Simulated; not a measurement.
Results of a calculation; reference values are marked as such.
Question: These are the eigenvalues of the occupied orbitals of an atom or ion with whole-number occupations (hartree). Level of theory: Dirac Kohn-Sham, PBEsol, spin-unpolarised, spherical densities, point nucleus (a radial shooting solver on a logarithmic mesh with Libxc functionals).

| orbital | eigenvalue |
|---|---|
| 1s1/2 | -3927.340 |
| 2s1/2 | -724.5861 |
| 2p1/2 | -697.8497 |
| 2p3/2 | -578.4234 |
| 3s1/2 | -180.9624 |
| 3p1/2 | -168.8512 |
| 3p3/2 | -141.5822 |
| 3d3/2 | -122.2139 |
| 3d5/2 | -116.5897 |
| 4s1/2 | -45.26453 |
| 4p1/2 | -39.87343 |
| 4p3/2 | -32.88416 |
| 4d3/2 | -24.24195 |
| 4d5/2 | -22.94683 |
| 4f5/2 | -11.61832 |
| 4f7/2 | -11.29208 |
| 5s1/2 | -10.04091 |
| 5p1/2 | -8.01182 |
| 5p3/2 | -6.43812 |
| 5d3/2 | -3.48364 |
| 5d5/2 | -3.25493 |
| 6s1/2 | -1.85667 |
| 6p1/2 | -1.27815 |
| 6p3/2 | -1.01178 |
| 7s1/2 | -0.36563 |
| 6d3/2 | -0.35909 |
| 6d5/2 | -0.33752 |

Which element is it, and in what charge state? The configuration may be excited. Open shells, if any, are shared by 2j + 1.

Answer: Z = 89, actinium, charge +1: Ac+ in [Xe] 4f14 5d10 6s1 6p6 7s2 6d1. The list shows which subshells hold electrons but not how many an open one holds; the 1s level, -3927.3 hartree, gives Z - s = 88.6 by -(Z - s)^2/2, which with screening and relativity narrows Z to a few neighbours, and the depths of the outer levels then fix element, charge and occupations together.

Run time: the run behind this took 0.2 s of wall time on one thread (processor not recorded).
